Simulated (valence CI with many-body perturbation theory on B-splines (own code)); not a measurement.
Rf⁶²⁺ in brief

Computed by relativistic CI+MBPT: six valence electrons over a frozen Dirac-Fock core [Kr], a basis of 7 s, 7 p, 8 d, 6 f, 4 g, 1 h functions for each j, with the one-electron correlation potential Σ1, the two-electron term Σ2, the three-electron term Σ3, Breit, model QED; selected CI, second order for the rest, scaled by the run's own slope (own B-spline code, finite nucleus).

No measured spectrum was set against this ion. As an estimate, large intervals hold to a few tenths of a per cent, small ones and those within an open d or f shell to about a per cent. Among the levels kept, up to 680 cm⁻¹ of a level comes from second order outside the variational space, and about a tenth of that is noise between levels of different J, which matters for small intervals. The list stops below the first excitations out of the core. Only levels of the ground parity were solved; by the run's estimate the other parity begins above the list, which can be wrong where configurations are misplaced.

Levels are named by their leading jj configuration (3d3/2^4 stands for four electrons in 3d with j = 3/2), which in mixed levels can hold well under half, so a name can repeat and another be missing.

Rates and lifetimes use the calculated energies. Strong lines usually hold to 10 to 20 %, long lifetimes can be off by a factor of two.

Question: What is the ground level?

Answer: (4d3/2^4 4d5/2^2) J=4, composition 42 % 4d6 3F + 23 % 4d6 5D + 17 % 4d6 1G, g = 1.209.

Question: Name the longest-lived excited levels whose lifetime is computed, and their main decay.

Answer: (4d3/2^4 4d5/2^2) J=2 at 4.92 eV lives 76.3 s, mostly by E2 to (4d3/2^4 4d5/2^2) J=4; (4d3/2^4 4d5/2^2) J=0 at 17.58 eV lives 174 ms, mostly by E2 to (4d3/2^4 4d5/2^2) J=2; (4d3/2^3 4d5/2^3) J=6 at 107.91 eV lives 450 μs, mostly by E2 to (4d3/2^4 4d5/2^2) J=4.

Question: What is the ionisation energy?

Answer: 4204.5 eV; NIST lists 4203 ± 15 eV (theoretical).

Question: How well does LS coupling describe the low levels?

Answer: Among the lowest 20 levels the leading LS term, summed over configurations, holds 51 % on average. For single configurations the figures are 51 % in LS and 99 % in jj coupling. Terms mix most in the J = 2 level at 122.74 eV, where the leading one holds 31 %.

The run behind this took 19 min of wall time on one thread of Intel Xeon at 2.3 GHz. The host was shared with other jobs.
